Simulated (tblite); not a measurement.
C5H9BO2S.
Bonds: C1–C2 (double), C2–C3, C3–C4, C4–S5 (double), C4–C6, C6–B7, B7–O8, B7–O9. Hydrogens: H10, H11 on C1; H12 on C2; H13, H14 on C3; H15, H16 on C6; H17 on O8; H18 on O9.

Computed with GFN2-xTB (tblite), gas phase: L-BFGS steps from a force-field or distance-geometry start until the largest atomic force falls under 0.01 eV/Å.

At the end of the run (lengths in Å): C4=S5 1.636, B7–O8 1.343, B7–O9 1.342, C1=C2 1.319, C6–B7 1.633, O8–H17 0.958, C3–H14 1.091, C4–C6–B7 110.0°, C2–C3–C4 108.7°, C1–C2–C3 123.7°, C6–B7–O9 121.7°, C1–C2–C3–C4 112°, C2–C3–C4–S5 -104°, C3–C4–C6–B7 108°, H17–O8–B7–C6 -178°, H18–O9–B7–C6 -3°.

Question: These geometries were met on the way; a selection of coordinates is given. Order them by energy above the end point, lowest first.
A. C4=S5 1.637, B7–O8 1.345, B7–O9 1.345, C1=C2 1.318, C6–B7 1.618, O8–H17 0.966, C3–H14 1.085, C4–C6–B7 118.9°, C2–C3–C4 113.8°, C1–C2–C3 125.1°, C6–B7–O9 122.6°, C1–C2–C3–C4 118°, C2–C3–C4–S5 -120°, C3–C4–C6–B7 67°, H17–O8–B7–C6 -162°, H18–O9–B7–C6 5°
B. C4=S5 1.719, B7–O8 1.397, B7–O9 1.367, C1=C2 1.322, C6–B7 1.630, O8–H17 0.955, C3–H14 1.099, C4–C6–B7 110.4°, C2–C3–C4 108.6°, C1–C2–C3 118.6°, C6–B7–O9 121.7°, C1–C2–C3–C4 123°, C2–C3–C4–S5 -120°, C3–C4–C6–B7 61°, H17–O8–B7–C6 -90°, H18–O9–B7–C6 -55°
C. C4=S5 1.417, B7–O8 1.474, B7–O9 1.457, C1=C2 1.358, C6–B7 1.598, O8–H17 0.991, C3–H14 1.118, C4–C6–B7 110.9°, C2–C3–C4 110.3°, C1–C2–C3 117.6°, C6–B7–O9 121.4°, C1–C2–C3–C4 121°, C2–C3–C4–S5 -120°, C3–C4–C6–B7 60°, H17–O8–B7–C6 -86°, H18–O9–B7–C6 -62°
D. C4=S5 1.637, B7–O8 1.370, B7–O9 1.343, C1=C2 1.318, C6–B7 1.606, O8–H17 0.951, C3–H14 1.087, C4–C6–B7 115.4°, C2–C3–C4 112.4°, C1–C2–C3 120.6°, C6–B7–O9 127.1°, C1–C2–C3–C4 119°, C2–C3–C4–S5 -120°, C3–C4–C6–B7 66°, H17–O8–B7–C6 -94°, H18–O9–B7–C6 -22°
E. C4=S5 1.624, B7–O8 1.360, B7–O9 1.346, C1=C2 1.315, C6–B7 1.596, O8–H17 0.965, C3–H14 1.077, C4–C6–B7 118.5°, C2–C3–C4 115.5°, C1–C2–C3 125.4°, C6–B7–O9 122.2°, C1–C2–C3–C4 117°, C2–C3–C4–S5 -119°, C3–C4–C6–B7 66°, H17–O8–B7–C6 -138°, H18–O9–B7–C6 0°

Answer: A (0.241 eV), E (0.441 eV), D (0.763 eV), B (1.262 eV), C (2.929 eV).

```
step  E above end (eV)  rms distance from the end, all atoms (Å)  largest force (eV/Å)  rms shift of all bonds from the end (Å)
  19             0.241                                     0.818                 0.635                                    0.007
  16             0.441                                     0.827                 1.078                                    0.013
   6             0.763                                     0.856                 0.771                                    0.011
   2             1.262                                     0.862                 3.875                                    0.026
   0             2.929                                     0.866                15.881                                    0.071
```

Rows stand in the order of the answer.

Run time: the GFN2-xTB geometry optimisation behind this (18 atoms in its input) needed 1.8 s on one thread of Arm Neoverse V1, with a peak memory of 0.18 GiB. The host was shared, so the time is rough.
